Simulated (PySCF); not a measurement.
## Electronic absorption of C3H5Cl3OSi

Compound: C3H5Cl3OSi.
SMILES: `O=CC[SiH2]C(Cl)(Cl)Cl`

Computed, not measured: TDDFT B3LYP/def2-SVPD, vertical, gas phase, core orbitals frozen in the response in PySCF. Isolated species at its GFN2-xTB geometry (one conformer only). Torsions of this conformer, `[O:1]=[CH:2][CH2:3][SiH2:4][C:5]([Cl:6])([Cl:7])[Cl:8]`: O1–C2–C3–Si4 -87°, C2–C3–Si4–C5 -173°, C3–Si4–C5–Cl6 -179°.

Problem. What does the calculation give for the low-lying excited states?

Solution. 

```json
{"state": "S1", "E (eV)": "4.24", "ν̃ (cm⁻¹)": "34170", "f": "0.0032", "|μ| (D)": "0.45", "main configurations (H = HOMO, L = LUMO)": "H→L (83%), H→L+1 (14%)"}
{"state": "S2", "E (eV)": "5.65", "ν̃ (cm⁻¹)": "45550", "f": "0.0041", "|μ| (D)": "0.44", "main configurations (H = HOMO, L = LUMO)": "H→L+1 (81%), H→L (14%)"}
{"state": "S3", "E (eV)": "6.02", "ν̃ (cm⁻¹)": "48540", "f": "0.034", "|μ| (D)": "1.23", "main configurations (H = HOMO, L = LUMO)": "H-1→L (60%), H-1→L+1 (35%)"}
{"state": "S4", "E (eV)": "6.14", "ν̃ (cm⁻¹)": "49530", "f": "0.0000", "|μ| (D)": "0.04", "main configurations (H = HOMO, L = LUMO)": "H-2→L (58%), H-2→L+1 (40%)"}
{"state": "S5", "E (eV)": "6.38", "ν̃ (cm⁻¹)": "51490", "f": "0.045", "|μ| (D)": "1.36", "main configurations (H = HOMO, L = LUMO)": "H-1→L+1 (53%), H-1→L (32%)"}
{"state": "S6", "E (eV)": "6.44", "ν̃ (cm⁻¹)": "51930", "f": "0.019", "|μ| (D)": "0.88", "main configurations (H = HOMO, L = LUMO)": "H→L+3 (54%), H→L+2 (25%)"}
{"state": "S7", "E (eV)": "6.44", "ν̃ (cm⁻¹)": "51960", "f": "0.0008", "|μ| (D)": "0.18", "main configurations (H = HOMO, L = LUMO)": "H→L+2 (64%), H→L+3 (27%)"}
{"state": "S8", "E (eV)": "6.58", "ν̃ (cm⁻¹)": "53070", "f": "0.0018", "|μ| (D)": "0.27", "main configurations (H = HOMO, L = LUMO)": "H-3→L (46%), H-3→L+1 (25%), H-1→L+2 (10%)"}
```

Triplets, Tamm–Dancoff:

```json
{"state": "T1", "E (eV)": "3.67", "λ (nm)": "338.0", "main configurations (H = HOMO, L = LUMO)": "H→L (80%), H→L+1 (16%)"}
{"state": "T2", "E (eV)": "5.45", "λ (nm)": "227.5", "main configurations (H = HOMO, L = LUMO)": "H-1→L (43%), H→L+1 (20%), H-1→L+1 (18%)"}
{"state": "T3", "E (eV)": "5.63", "λ (nm)": "220.1", "main configurations (H = HOMO, L = LUMO)": "H→L+1 (31%), H-5→L (24%), H-1→L (12%)"}
```

The lowest singlet comes at 293 nm (409 kJ/mol) in the ultraviolet; it is very weak; its leading configuration is HOMO→LUMO (83%). The strongest level in the table is S5 at 6.38 eV (194 nm, f = 0.045). S6/S7 lie within about 0.01 eV of each other. Löwdin shares by element: HOMO oxygen 60%, carbon 26% or more, hydrogen 9% or more; LUMO carbon 35% or more, oxygen 24%, chlorine 9% or more (atoms not listed hold the other 32%). Orbital energies (eV): HOMO-3 -9.15, HOMO-2 -8.73, HOMO-1 -8.54, HOMO -7.59, LUMO -1.64, LUMO+1 -1.24, LUMO+2 -0.53. The oscillator strengths of these states sum to 0.108; summed over the whole spectrum of an exact calculation they would give the number of electrons, 96 (Thomas–Reiche–Kuhn). The listed states span 2.34 eV, and the widest gap between neighbours is 1.41 eV (S1 to S2). Singlets were solved by full linear response, triplets in the Tamm–Dancoff approximation.

Time and hardware: the TDDFT B3LYP/def2-SVPD run behind this (13 atoms in its input) needed 90 s of wall time on one thread of Arm Neoverse N1, with a peak memory of 0.92 GiB. The host was shared with other jobs.
